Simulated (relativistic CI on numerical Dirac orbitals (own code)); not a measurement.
# No XLII: q coefficients and field-shift factors

Calculated at this level of theory: Dirac-Coulomb-Breit CI, orbitals from a KLI potential per configuration, derivatives by finite differences, unscaled Slater integrals, QED left out (own radial code, finite nucleus).

CI space (outside the closed core [Kr] 4d10): 4f14.5s, 4f14.5p, 4f14.5d, 4f13.5s2, 4f14.5f, 4f12.5s.5p2, 4f13.5s.5p, 4f13.5p2. Levels of other configurations are missing.

With x = (α/α₀)² − 1 an excitation energy changes as ω = ω₀ + qx; K = 2q/ω₀ is the relative enhancement. Terms are leading LS components, so labels can repeat. The field-shift factor is F = δν/δ⟨r²⟩ for the transition from the lowest level.

Lowest level 4f14.5s 2S_1/2.

| Level | ω₀ (cm⁻¹) | q (cm⁻¹) | F (GHz/fm²) |
| --- | --- | --- | --- |
| 4f14.5p 2P°_1/2 | 740693 | 207800 | -9630 |
| 4f14.5p 2P°_3/2 | 1934310 | 2.046e+06 | -11400 |
| 4f13.5s2 2F°_7/2 | 2232431 | -2.732e+06 | 11800 |
| 4f13.5s2 2F°_5/2 | 2406871 | -2.572e+06 | 11800 |
| 4f13.5s.5p 4D_7/2 | 2890640 | -2.543e+06 | 2200 |
| 4f13.5s.5p 2G_9/2 | 2945053 | -2.529e+06 | 2160 |
| 4f13.5s.5p 2G_7/2 | 2945456 | -2.522e+06 | 2150 |
| 4f13.5s.5p 2D_5/2 | 2950094 | -2.524e+06 | 2140 |
| 4f14.5d 2D_3/2 | 3051043 | 2.002e+06 | -11100 |
| 4f13.5s.5p 4G_5/2 | 3067136 | -2.382e+06 | 2230 |
| 4f13.5s.5p 2G_7/2 | 3121456 | -2.368e+06 | 2180 |
| 4f13.5s.5p 2D_5/2 | 3124301 | -2.355e+06 | 2170 |
| 4f13.5s.5p 4F_3/2 | 3130331 | -2.247e+06 | 1960 |
| 4f14.5d 2D_5/2 | 3268805 | 2.344e+06 | -11300 |
| 4f13.5p2 2F°_7/2 | 3726330 | -2.317e+06 | -7510 |
| 4f13.5p2 2F°_5/2 | 3905692 | -2.154e+06 | -7470 |
| 4f13.5s.5p 4G_11/2 | 4092238 | -667800 | 335 |
| 4f13.5s.5p 2D_3/2 | 4106671 | -660000 | 313 |
| 4f13.5s.5p 4D_5/2 | 4111510 | -662800 | 322 |
| 4f13.5s.5p 2F_7/2 | 4119165 | -664400 | 326 |
| 4f13.5s.5p 4F_9/2 | 4120208 | -664500 | 327 |
| 4f13.5s.5p 2D_5/2 | 4210827 | -687800 | 467 |
| 4f13.5s.5p 2G_9/2 | 4210983 | -689100 | 465 |

At this charge energies of transitions that change n are usually good to better than 1 %, and those within a shell (Δn = 0) to a few per cent.

**Question.** Which transition from the lowest level has the largest |K|?

**Answer.** 4f13.5s2 2F°_7/2 at 2232431 cm⁻¹, K = -2.45.
